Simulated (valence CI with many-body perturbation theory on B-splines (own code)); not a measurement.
Results of a calculation; reference values are marked as such.
# Th83+: magnetic and hyperfine properties of the levels

Method: relativistic CI+MBPT: five valence electrons over a frozen Dirac-Fock core [He], radial functions for each j: 9 s, 9 p, 8 d, 6 f, 3 g, 1 h, with the one-electron correlation potential Σ1, the two-electron term Σ2, the three-electron term Σ3, Breit, model QED; selected CI, second order for the rest (own B-spline code, finite nucleus).

The last digits are not significant, and no measured levels were compared; by estimate large intervals hold to a few tenths of a per cent, small ones and those within an open d or f shell to about a per cent. Among the levels kept, up to 1300 cm⁻¹ of a level comes from second order outside the variational space, and about a tenth of that is noise between levels of different J, which matters for small intervals.

A/g_I is the dipole constant over the nuclear g factor μ/I (μ in nuclear magnetons, uniformly magnetised nucleus), B/Q the quadrupole constant per barn. Both hold the static response of the core; the bare values leave it out. Large factors of s and p1/2 electrons are usually good to 5 to 10 %; those of open d and f shells near neutrality can be off by tens of per cent, and small factors of p3/2, d and f electrons come from cancelling terms and can be off by a factor of two or in sign, in half-filled shells by more. B is blank for J = 1/2, where it vanishes, and for nearly pure S terms. Energies count from the lowest level.

Levels are named by their leading jj configuration (3d3/2^4 stands for four electrons in 3d with j = 3/2), which in mixed levels can hold well under half, so a name can repeat and another be missing. Letters in brackets count levels of one name in rising energy.

```csv
Level,E (eV),g,A/g_I (MHz),A/g_I bare,B/Q (MHz/b),B/Q bare
(2s^2 2p1/2^2 2p3/2) J=3/2,0,1.287,1570000,1610000,3210000,3210000
(2s^2 2p1/2 2p3/2^2) J=3/2,3537,1.418,-2310000,-2260000,102000,102000
(2s^2 2p1/2 2p3/2^2) J=5/2,3559,1.141,5490000,5500000,-5700,-5710
(2s^2 2p1/2 2p3/2^2) J=1/2,3634,0.586,2.11e+07,2.10e+07,,
(2s 2p1/2^2 2p3/2^2) J=5/2,4017,1.415,1.34e+07,1.34e+07,243000,243000
(2s 2p1/2^2 2p3/2^2) J=1/2,4159,1.945,6.10e+07,6.04e+07,,
(2s 2p1/2^2 2p3/2^2) J=3/2,4160,1.151,-1.03e+07,-1.02e+07,-206000,-206000
(2s^2 2p3/2^3) J=3/2,7184,1.273,1610000,1640000,-3320000,-3330000
(2s 2p1/2 2p3/2^3) J=3/2 [a],7595,1.577,1.35e+07,1.34e+07,-2540000,-2550000
(2s 2p1/2 2p3/2^3) J=5/2,7639,1.264,1.74e+07,1.73e+07,-3510000,-3510000
(2s 2p1/2 2p3/2^3) J=1/2,7734,1.314,-2.48e+07,-2.45e+07,,
(2s 2p1/2 2p3/2^3) J=3/2 [b],7739,0.976,145000,237000,-1170000,-1170000
(2p1/2^2 2p3/2^3) J=3/2,8268,1.280,1520000,1580000,-3250000,-3250000
(2s 2p3/2^4) J=1/2,11303,1.888,6.15e+07,6.09e+07,,
(2p1/2 2p3/2^4) J=1/2,11848,0.586,2.12e+07,2.11e+07,,
(2s^2 2p1/2^2 3s) J=1/2,12946,1.974,1.76e+07,1.75e+07,,
(2s^2 2p1/2^2 3p1/2) J=1/2,13092,0.632,6370000,6350000,,
(2s^2 2p1/2^2 3p3/2) J=3/2,14152,1.312,475000,487000,1010000,1010000
(2s^2 2p1/2^2 3d3/2) J=3/2,14265,0.775,275000,275000,183000,184000
(2s^2 2p1/2^2 3d5/2) J=5/2,14526,1.179,95300,95300,182000,184000
(2s^2 2p1/2 2p3/2 3s) J=3/2 [a],16512,1.636,2900000,2900000,2090000,2100000
(2s^2 2p1/2 2p3/2 3s) J=1/2,16525,1.278,-1.03e+07,-1.02e+07,,
(2s^2 2p1/2 2p3/2 3s) J=5/2,16530,1.282,8740000,8720000,3180000,3190000
(2s^2 2p1/2 2p3/2 3s) J=3/2 [b],16540,0.925,5070000,5100000,1820000,1830000
(2s^2 2p1/2 2p3/2 3p1/2) J=1/2,16654,1.719,-6530000,-6450000,,
(2s^2 2p1/2 2p3/2 3p1/2) J=3/2 [a],16660,1.104,4010000,4030000,644000,644000
(2s^2 2p1/2 2p3/2 3p1/2) J=5/2,16672,1.016,6490000,6490000,3160000,3170000
(2s^2 2p1/2 2p3/2 3p1/2) J=3/2 [b],16736,1.280,2470000,2500000,3220000,3220000
(2s 2p1/2^2 2p3/2 3s) J=5/2,16940,1.558,1.67e+07,1.66e+07,3230000,3240000
(2s 2p1/2^2 2p3/2 3s) J=3/2 [a],16979,1.389,1.87e+07,1.85e+07,1730000,1730000
(2s 2p1/2^2 2p3/2 3s) J=1/2,17067,0.818,-2.37e+07,-2.33e+07,,
(2s 2p1/2^2 2p3/2 3s) J=3/2 [b],17081,1.358,-5470000,-5350000,2310000,2310000
(2s 2p1/2^2 2p3/2 3p1/2) J=5/2,17097,1.293,1.45e+07,1.44e+07,3190000,3200000
(2s 2p1/2^2 2p3/2 3p1/2) J=3/2 [a],17098,1.620,1.86e+07,1.85e+07,2230000,2240000
(2s 2p1/2^2 2p3/2 3p1/2) J=1/2,17213,1.258,-1.99e+07,-1.96e+07,,
(2s 2p1/2^2 2p3/2 3p1/2) J=3/2 [b],17214,0.949,-6910000,-6780000,1770000,1780000
(2s^2 2p1/2 2p3/2 3p3/2) J=5/2 [a],17703,1.394,-1750000,-1720000,3480000,3480000
(2s^2 2p1/2 2p3/2 3p3/2) J=1/2 [a],17708,1.544,-5720000,-5670000,,
(2s^2 2p1/2 2p3/2 3p3/2) J=3/2 [a],17713,1.086,7060000,7050000,-2000000,-2010000
(2s^2 2p1/2 2p3/2 3p3/2) J=7/2,17718,1.196,3920000,3930000,4220000,4230000
```

Problem. Take the isotope of mass number 229, with I = 5/2, μ = 0.46 μN and Q = 3.11 b. What is the hyperfine structure of (2s^2 2p1/2^2 2p3/2) J=3/2?

Solution. From the table A = 290000 MHz, B = 9980000 MHz. Shifts from the centre of gravity in MHz: F = 1: 5460000, F = 2: -1940000, F = 3: -5560000, F = 4: 3580000.

The calculation behind this took 2.7 min on one thread of Arm Neoverse V1. The host was shared with other jobs, which can slow a run.
